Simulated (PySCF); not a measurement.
ClGeI (SMILES [Cl][Ge][I]), singlet, at a GFN2-xTB geometry (core potentials on I); HF/def2-SVP, IEF-PCM(dichloromethane) (PySCF).

PySCF was given this input:
```python
from pyscf import gto, scf, solvent

mol = gto.Mole()
mol.atom = '''
    Ge    0.50513499    0.58567599    1.05588004
    Cl    1.33515396    2.03340918   -0.30675896
    I    -0.73324409   -1.00584128   -0.53911810
'''
mol.basis = 'def2-svp'
mol.ecp = {'I': 'def2-svp'}
mol.verbose = 4
mol.build()

mf = scf.RHF(mol)
mf = mf.PCM()
mf.with_solvent.method = 'IEF-PCM'
mf.with_solvent.eps = 8.93
mf.with_solvent.vdw_scale = 1.1
mf.kernel()
mf.analyze()
```

Task: Write the output that PySCF gives for this input, abridged.

Result: 
```
PySCF version 2.14.0

[INPUT] verbose = 4
[INPUT] num. atoms = 3
[INPUT] num. electrons = 74
[INPUT] charge = 0
[INPUT] spin (= nelec alpha-beta = 2S) = 0
[INPUT] symmetry False subgroup None
[INPUT] Mole.unit = angstrom
[INPUT] Symbol           X                Y                Z      unit          X                Y                Z       unit  Magmom
[INPUT]  1 Ge     0.505134990000   0.585675990000   1.055880040000 AA    0.954566787035   1.106767218834   1.995324095995 Bohr   0.0
[INPUT]  2 Cl     1.335153960000   2.033409180000  -0.306758960000 AA    2.523075318528   3.842586449376  -0.579690420656 Bohr   0.0
[INPUT]  3 I     -0.733244090000  -1.005841280000  -0.539118100000 AA   -1.385630512556  -1.900764543982  -1.018785557796 Bohr   0.0

nuclear repulsion = 359.325556249978
number of shells = 30
number of NR pGTOs = 171
number of NR cGTOs = 76
basis = def2-svp
ecp = {'I': 'def2-svp'}

******** <class 'pyscf.solvent._attach_solvent.PCMRHF'> ********
method = PCMRHF
initial guess = minao
damping factor = 0
level_shift factor = 0
DIIS = <class 'pyscf.scf.diis.CDIIS'>
diis_start_cycle = 1
diis_space = 8
diis_damp = 0
SCF conv_tol = 1e-09
SCF conv_tol_grad = None
SCF max_cycles = 50
direct_scf = True
direct_scf_tol = 1e-13
******** <class 'pyscf.solvent.pcm.PCM'> (In testing) ********

WARN: PCM is an experimental feature. It is still in testing.
Features and APIs may be changed in the future.

lebedev_order = 29 (302 grids per sphere)
eps = 8.93
frozen = False
Set gradient conv threshold to 3.16228e-05
Initial guess from minao.
PCM E_diel = -0.314365827741371
Solvent Energy = -0.314365827741371
init E= -2798.89252876126
  HOMO = -0.400799103821271  LUMO = -0.128238926812444  gap/eV = 7.41674
PCM E_diel = -0.0591168646448327
Solvent Energy = -0.0591168646448327
cycle= 1 E= -2830.1523870283  delta_E= -31.3  |g|=  2.2  |ddm|= 7.64
  HOMO = -0.104635059361462  LUMO = -0.00818895014279519  gap/eV = 2.62443
PCM E_diel = -0.0119278452542282
Solvent Energy = -0.0119278452542282
cycle= 2 E= -2830.95595305361  delta_E= -0.804  |g|= 1.06  |ddm|= 5.15
  HOMO = -0.315366651263744  LUMO = 0.0118797589812019  gap/eV = 8.90483
PCM E_diel = -0.00886740815274418
Solvent Energy = -0.00886740815274418
cycle= 3 E= -2831.191434511  delta_E= -0.235  |g|= 0.13  |ddm|= 1.43
  HOMO = -0.345236700953108  LUMO = 0.00350482551792908  gap/eV = 9.48974
PCM E_diel = -0.00764136258614968
Solvent Energy = -0.00764136258614968
cycle= 4 E= -2831.19731053961  delta_E= -0.00588  |g|= 0.0522  |ddm|= 0.25
  HOMO = -0.345166106391334  LUMO = 0.00845124568431288  gap/eV = 9.62242
PCM E_diel = -0.00792672215468231
Solvent Energy = -0.00792672215468231
cycle= 5 E= -2831.19832941181  delta_E= -0.00102  |g|= 0.0163  |ddm|= 0.0814
  HOMO = -0.346084018131045  LUMO = 0.0105375836833304  gap/eV = 9.70417
PCM E_diel = -0.00803116032685995
Solvent Energy = -0.00803116032685995
cycle= 6 E= -2831.19873378023  delta_E= -0.000404  |g|= 0.00521  |ddm|= 0.0769
  HOMO = -0.34625014129643  LUMO = 0.0105072226826906  gap/eV = 9.70786
PCM E_diel = -0.00799809251986842
Solvent Energy = -0.00799809251986842
cycle= 7 E= -2831.19878278129  delta_E= -4.9e-05  |g|= 0.00186  |ddm|= 0.028
  HOMO = -0.346024832342571  LUMO = 0.0107620008731715  gap/eV = 9.70866
PCM E_diel = -0.00797992981751994
Solvent Energy = -0.00797992981751994
cycle= 8 E= -2831.19878861607  delta_E= -5.83e-06  |g|= 0.000412  |ddm|= 0.0114
  HOMO = -0.346011462954463  LUMO = 0.0108076811711513  gap/eV = 9.70954
PCM E_diel = -0.0079715448278246
Solvent Energy = -0.0079715448278246
cycle= 9 E= -2831.1987888476  delta_E= -2.32e-07  |g|= 0.000101  |ddm|= 0.00243
  HOMO = -0.346006628868508  LUMO = 0.0108058378133933  gap/eV = 9.70936
PCM E_diel = -0.00796904028421856
Solvent Energy = -0.00796904028421856
cycle= 10 E= -2831.1987888583  delta_E= -1.07e-08  |g|= 2.82e-05  |ddm|= 0.000454
  HOMO = -0.346004777795748  LUMO = 0.0108080494890501  gap/eV = 9.70937
PCM E_diel = -0.00796875234219609
Solvent Energy = -0.00796875234219609
cycle= 11 E= -2831.19878885918  delta_E= -8.82e-10  |g|= 9.7e-06  |ddm|= 0.000117
  HOMO = -0.346005847761503  LUMO = 0.0108070925632546  gap/eV = 9.70937
PCM E_diel = -0.0079685691193411
Solvent Energy = -0.0079685691193411
Extra cycle  E= -2831.19878885923  delta_E= -5.05e-11  |g|= 4.3e-06  |ddm|= 2.56e-05
converged SCF energy = -2831.19878885923
**** SCF Summaries ****
Total Energy =                       -2831.198788859232991
Nuclear Repulsion Energy =             359.325556249977637
One-electron Energy =                -4763.964519914362427
Two-electron Energy =                 1573.448143374271467
Two-electron Coulomb Energy =         1699.747653869966598
DFT Exchange-Correlation Energy =     -126.299510495695131
HOMO-LUMO gap [eV] =                     9.709374656108201
**** MO energy ****
MO #1   energy= -405.267501577792  occ= 2
MO #2   energy= -104.789838606969  occ= 2
MO #3   energy= -52.1946570752512  occ= 2
MO #4   energy= -46.2944964027049  occ= 2
MO #5   energy= -46.2937624905781  occ= 2
MO #6   energy= -46.2932753008278  occ= 2
MO #7   energy= -10.5540755149623  occ= 2
MO #8   energy= -8.02829294405247  occ= 2
MO #9   energy= -8.02613447972356  occ= 2
MO #10  energy= -8.02578945407627  occ= 2
MO #11  energy= -7.72399898632337  occ= 2
MO #12  energy= -7.25218281227149  occ= 2
MO #13  energy= -5.57680376221108  occ= 2
MO #14  energy= -5.57084113480464  occ= 2
MO #15  energy= -5.56945687039436  occ= 2
MO #16  energy= -5.22747657156273  occ= 2
MO #17  energy= -5.22527688985645  occ= 2
MO #18  energy= -5.22257299558884  occ= 2
MO #19  energy= -2.27169546441653  occ= 2
MO #20  energy= -2.26936660112984  occ= 2
MO #21  energy= -2.26793345676726  occ= 2
MO #22  energy= -2.26198436159177  occ= 2
MO #23  energy= -2.26191654570468  occ= 2
MO #24  energy= -1.70164824001652  occ= 2
MO #25  energy= -1.70000137491545  occ= 2
MO #26  energy= -1.69708378663988  occ= 2
MO #27  energy= -1.69700692059383  occ= 2
MO #28  energy= -1.6935894737839   occ= 2
MO #29  energy= -1.09113149554936  occ= 2
MO #30  energy= -0.890195050122927 occ= 2
MO #31  energy= -0.649583166990595 occ= 2
MO #32  energy= -0.492084946218688 occ= 2
MO #33  energy= -0.478177518100804 occ= 2
MO #34  energy= -0.473941681797345 occ= 2
MO #35  energy= -0.376930339665527 occ= 2
MO #36  energy= -0.374477835257499 occ= 2
MO #37  energy= -0.346005847761503 occ= 2
MO #38  energy= 0.0108070925632546 occ= 0
MO #39  energy= 0.0927464325237533 occ= 0
MO #40  energy= 0.131074755269287  occ= 0
MO #41  energy= 0.264056105087768  occ= 0
MO #42  energy= 0.407405227449079  occ= 0
MO #43  energy= 0.453951406020838  occ= 0
MO #44  energy= 0.456310874483523  occ= 0
MO #45  energy= 0.470186459225375  occ= 0
Dipole moment(X, Y, Z, Debye):  0.56537,  0.39289,  2.86156
```
